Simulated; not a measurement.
Reactions of `[CH3][AlH][N]([SiH3])[SiH3]`.

Program: an electronic-structure code. Geometries: PBE0-D4/def2-TZVP. ΔE: electronic, gas phase. CCSD(T)/CBS adds triple-zeta CCSD(T) − MP2 to the extrapolated MP2 energy (def2 sets, frozen cores). This one scheme is used for every species. DFT in def2-TZVPP. Elements past krypton have def2 core potentials. For Ge, Te outer-core shells are correlated without core-valence functions, which leaves a few kJ/mol of doubt a bond. Scalar relativity is left out up to krypton. One conformer a species, not always the lowest.

| reaction | PBE0-D4 (eV) | PBE-D4 (eV) | HF/CBS(def2) (eV) | r2SCAN-D4 (eV) |
| --- | --- | --- | --- | --- |
| `[CH3][AlH][N]([SiH3])[SiH3]` + `CBCF` → `[CH3][AlH][CH2]F` + `CBN([SiH3])[SiH3]` | 0.19 | 0.15 | 0.29 | 0.25 |
| `[CH3][AlH][N]([SiH3])[SiH3]` + `N[SiH2][TeH]` → `[NH2][AlH][N]([SiH3])[SiH3]` + `C[SiH2][TeH]` | -0.43 | -0.42 | -0.46 | -0.45 |
| `[CH3][AlH][N]([SiH3])[SiH3]` + `[SH][GeH3]` → `[CH3][AlH][S][GeH3]` + `[SiH3]N[SiH3]` | -0.24 | -0.23 | -0.25 | -0.21 |
| `[CH3][AlH][N]([SiH3])[SiH3]` + `C[SiH2]N` → `[CH3][AlH][NH][SiH2]C` + `[SiH3]N[SiH3]` | 0.01 | 0.01 | -0.10 | 0.00 |
| `[CH3][AlH][N]([SiH3])[SiH3]` → `[NH2][Al]([SiH3])[CH2][SiH3]` | 0.73 | 0.64 | 1.12 | 0.83 |
| `[CH3][AlH][N]([SiH3])[SiH3]` → `[CH3][Al]([NH2])[SiH2][SiH3]` | 0.64 | 0.51 | 1.20 | 0.77 |
| `[CH3][AlH][N]([SiH3])[SiH3]` → `C[SiH]([SiH3])[NH][AlH2]` | 0.44 | 0.38 | 0.69 | 0.53 |
| `[CH3][AlH][N]([SiH3])[SiH3]` + `[CH3][GeH3]` → `C[CH2][GeH3]` + `[AlH2][N]([SiH3])[SiH3]` | 0.59 | 0.59 | 0.52 | 0.64 |
| `[CH3][AlH][N]([SiH3])[SiH3]` + `[NH2][AlH2]` → `[CH3][AlH][NH][AlH2]` + `[SiH3]N[SiH3]` | 0.12 | 0.12 | 0.00 | 0.12 |
| `[CH3][AlH][N]([SiH3])[SiH3]` + `NC1CC1` → `[CH3][AlH][CH]1CC1` + `NN([SiH3])[SiH3]` | 2.28 | 2.19 | 2.42 | 2.33 |

Task: Give the CCSD(T)/CBS values in the same order. (An estimate is asked.)

Result: Computed: 0.21, -0.47, -0.21, 0.00, 0.92, 0.92, 0.60, 0.57, 0.12, 2.36 eV.

Largest T1 diagnostic: 0.013, for `[CH3][Al]([NH2])[SiH2][SiH3]`.

Wall-clock times of runs on species here (6 to 15 atoms): PBE-D4/def2-TZVPP single point (23 runs), 1.4 to 7 s each on 2 to 4 threads, plus one NVIDIA H100 GPU for 5 of the runs; PBE0-D4/def2-TZVP vibrational analysis (17 runs), 33 s to 3.6 min each on 2 to 4 threads, plus one NVIDIA H100 GPU for one of the runs. They ran on various AMD EPYC, Arm Neoverse and Intel Xeon processors (where recorded). Some hosts and some GPUs were shared with other jobs. The program was a development build.
